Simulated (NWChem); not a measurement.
```
            SMILES  formula  geometry optimised at
-  ---------------  -------  ---------------------
A    [CH3][Be][OH]   CH4BeO          PBE0/def2-SVP
B    [CH3][Zn][OH]   CH4OZn          PBE0/def2-SVP
C  [Cd]([OH])[CH3]   CH4CdO          PBE0/def2-SVP
D           C[Te]O   CH4OTe          PBE0/def2-SVP
```

Q: Rank by lowest singlet excitation energy, lowest first, as NWChem gives it at B3LYP/def2-SVPD, TDA; def2 core potentials past Kr. Flexible species stand in one conformer each, which need not be the lowest.

A: D (2.93 eV), C (5.34 eV), B (5.87 eV), A (7.17 eV)
